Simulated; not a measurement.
Bk4+, configuration [Ne] 3s2 3p5 3d10 4s2 4p6 4d10 4f14 5s2 5p6 5d10 5f8 6s2 6p6 (not the ground configuration).

Calculated with a radial shooting solver on a logarithmic mesh with Libxc functionals: Dirac Kohn-Sham, BLYP, spin-unpolarised, spherical densities, finite nucleus; open shells are shared between the two j in proportion to 2j + 1; Fermi nuclear charge, rms radius 5.82 fm (estimated from 0.836 A^(1/3) + 0.57 fm).

Energy parts (hartree):
total: -32001.8871
kinetic: 40350.6527
electron-nucleus: -83449.9574
Hartree: 11620.7245
exchange-correlation: -523.3070

Orbitals (lengths in bohr, moments of r in powers of bohr; <r^-3> diverges for s and p1/2; r(max) is where P^2 peaks):
orbital     occ.  eigenvalue (hartree)    r(max)  <r^-3>       <r^4>      <r^2>
1s1/2          2             -4847.575  0.007361       -   1.473e-07  0.0002249
2s1/2          2             -928.7228   0.04470       -  0.00001938   0.003278
2p1/2          2             -898.9165   0.03136       -  0.00001085   0.002226
2p3/2          4             -714.9832   0.04096   42990  0.00002251   0.003382
3s1/2          2             -241.4262    0.1264       -   0.0006819    0.02116
3p1/2    1.66667             -227.5735    0.1165       -   0.0005698    0.01886
3p3/2    3.33333             -184.3636    0.1353   10990   0.0009661    0.02485
3d3/2          4             -162.4186    0.1035    1968   0.0005998    0.01848
3d5/2          6             -153.8995    0.1085    1466   0.0006951    0.02005
4s1/2          2             -65.11335    0.2796       -     0.01328    0.09633
4p1/2          2             -58.67493    0.2746       -     0.01324    0.09512
4p3/2          4             -46.98335    0.3104    3019     0.02120     0.1209
4d3/2          4             -36.72786    0.2966   516.4     0.02128     0.1179
4d5/2          6             -34.60049    0.3066   373.3     0.02413     0.1257
4f5/2          6             -21.10640    0.2556   97.20     0.02258     0.1139
4f7/2          8             -20.51108    0.2599   90.28     0.02398     0.1176
5s1/2          2             -16.12921    0.5702       -      0.2193     0.3963
5p1/2          2             -13.48607    0.5822       -      0.2541     0.4231
5p3/2          4             -10.49819    0.6537   767.8      0.4110     0.5376
5d3/2          4              -6.58737    0.6931   112.4      0.6331     0.6508
5d5/2          6              -6.13367    0.7157   79.84      0.7283     0.6973
6s1/2          2              -3.58855     1.189       -       4.832      1.846
6p1/2          2              -2.77387     1.280       -       7.227      2.232
6p3/2          4              -2.25207     1.467   128.9       12.67      2.957
5f5/2    3.42857              -1.84532    0.8461   11.70       3.389      1.345
5f7/2    4.57143              -1.77697    0.8620   10.62       3.753      1.412

The highest occupied level is 5f7/2 at -48.354 eV. The electron density at the nucleus is 9.456e+06 e/bohr^3. The density falls to 0.001 e/bohr^3 at r = 3.25 bohr.

Run on one thread of a shared host, so times are rough (Intel(R) Xeon(R) Platinum 8259CL CPU @ 2.50GHz): 0.29 s of CPU time, 0.29 s wall, 15 iterations on 2228 mesh points.
